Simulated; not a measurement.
The gradient vanishes at this geometry of H4Ru, reached from a start meant as RuH4 (point group Cs).

```xyz
5

Ru    -0.3601     0.3355    -0.2573
H      0.1420    -1.1484     0.6927
H      1.1953     0.3573    -0.0018
H     -0.3180     1.7463    -1.0706
H     -0.6592    -1.2907     0.6371
```
Charge 0, spin multiplicity 3.

Task: Minimum or saddle, according to B3LYP (VWN5)/def2-TZVP with def2 ECPs, unrestricted?

Result: Minimum. Harmonic wavenumbers (cm⁻¹): 375, 559, 666, 683, 823, 1442 (the lowest ones). At this level the state lies 8.99 kcal/mol above the end found at multiplicity 1. At this point <S²> = 2.01. Spin–orbit coupling is left out, which matters for heavy atoms.
